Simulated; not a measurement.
Calculated with an electronic-structure code (gas phase, PBE0-D4/def2-TZVP geometries, no zero-point term in ΔE). CBS: MP2 limit from def2 TZ/QZ plus the TZ coupled-cluster correction, frozen cores. This one scheme is used for every species. DFT in def2-TZVPP. One conformer a species, not always the lowest.

`O[SiH](F)CF` + NH₃ → `N[SiH](O)F` + `CF`  (ligand exchange at the Si–C bond)

| level | ΔE (kJ/mol) |
| --- | --- |
| r2SCAN-D4 | -88.6 |
| r2SCANh-D4 | -90.2 |
| ωB97X-V | -87.4 |
| PBE-QIDH | -92.9 |
| BLYP | -85.0 |
| r2SCAN | -88.9 |
| LC-ωPBE | -88.9 |
| MP2/def2-QZVPP | -94.5 |

Question: What does CCSD(T)/CBS give? (Estimate.)

Answer: the program gave: -90.4 kJ/mol. The listed levels differ from it by 1.8, 0.2, 3.0, -2.5, 5.4, 1.5, 1.5, -4.1 kJ/mol.

Question: What do rigid-rotor, harmonic-oscillator terms from PBE0-D4/def2-TZVP frequencies (298.15 K, 1 bar) make of the CCSD(T)/CBS value? (Estimate.)

Answer: The calculation gave: ΔZPE = +3.0 kJ/mol, ΔH = -89.3 kJ/mol, ΔS = 2 J/(mol·K), ΔG = -89.8 kJ/mol.

Largest T1 diagnostic among the species: 0.012.

From PBE to PBE0 (25 % exact exchange), in def2-TZVPP and without D4, ΔE moves by −6.3 kJ/mol. Leaving LDA and LC-ωPBE aside and taking each functional with its dispersion term where it has one, the values, not all of them listed here, spread over 16.1 kJ/mol, from BHLYP-D4 to revPBE-D4. LDA lies −4.3 kJ/mol from PBE without D4.

CCSD(T)/CBS has its own doubt, a few kJ/mol and more with outer-core shells, so smaller differences from it don't rank the levels.

Wall-clock times of runs on species here (4 to 9 atoms): revPBE-D4/def2-TZVPP single point (4 runs), 0.55 to 3.2 s each; LC-wPBE/def2-TZVPP single point (3 runs), 0.75 to 2.2 s each; wB97X-V/def2-TZVPP single point (4 runs), 1.8 to 5.5 s each; PBE0-D4/def2-TZVP vibrational analysis (4 runs), 7.5 s to 1.7 min each. They ran on 2 to 4 threads of AMD EPYC 7R13 or Intel Xeon at 2.8 GHz (where recorded). Some hosts were shared, and the program was a development build.
